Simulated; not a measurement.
Computed with an electronic-structure code on PBE0-D4/def2-TZVP structures; ΔE is electronic, products minus reactants. CBS: MP2 limit from def2 TZ/QZ plus the TZ coupled-cluster correction, frozen cores. This one scheme is used for every species, atoms too. Functionals use def2-TZVPP. No spin–orbit coupling; open shells (•) take unrestricted orbitals. Spin–orbit coupling would lower the free atoms: a little for C, Cl; clearly for Se. For Se outer-core shells are correlated without core-valence functions, so the limit isn't a true one: a few kJ/mol of doubt a bond, and 10 to 20 or more in all where bonds break to atoms. Scalar relativity is left out up to krypton. Each species was taken in one conformer, which may not be the lowest.

`C=C(Cl)[SeH]` → 2 C• + Cl• + 3 H• + Se•  (atomization)

| level | ΔE (eV) |
| --- | --- |
| LDA (SPW92) | 29.73 |
| ωB97X-V | 25.27 |
| r2SCAN | 25.42 |
| HF/def2-TZVPP | 17.44 |
| MP2/def2-TZVPP | 25.17 |
| MP2/def2-QZVPP | 25.60 |
| SCS-MP2/def2-QZVPP | 25.30 |
| MP2/CBS(def2) | 25.92 |

Question: What does CCSD(T)/CBS give? (Estimate.)

Answer: The calculation gave: +25.30 eV. The listed levels differ from it by 4.43, -0.03, 0.12, -7.86, -0.13, 0.30, 0.00, 0.62 eV.

Largest T1 diagnostic among the species: 0.010.

In def2-TZVPP, CCSD(T) changes the Hartree–Fock value by +7.11 eV (the triples alone add +0.58 eV) and MP2 changes it by +7.73 eV; breaking electron pairs costs correlation energy, which Hartree–Fock lacks. The D4 term adds +0.30 eV with B3LYP and +0.15 eV with PBE0; it sums over pairs of atoms, weighted by their polarisabilities, and B3LYP, whose exchange is more repulsive, gets the larger term.

B3LYP here is the variant with VWN-RPA as its local correlation; programs differ in this.

For atomizations the MP2-based limit and the directly extrapolated one differ by several kJ/mol either way, and by 10 to 25 for some Ge, Se and Sn compounds, so smaller differences from it don't rank the levels.

Wall times of runs on species here (7 atoms): PBE0-D4/def2-TZVPP single point, 4.2 s; wB97X-V/def2-TZVPP single point, 11 s; MP2/def2-QZVPP single point, 31 s; PBE0-D4/def2-TZVP relaxation, 38 s; CCSD(T)/def2-TZVPP single point, 1.9 min; PBE0-D4/def2-TZVP vibrational analysis, 2.5 min. They ran on 2 threads of Arm Neoverse V1. The hosts were shared with other jobs. The program was a development build.
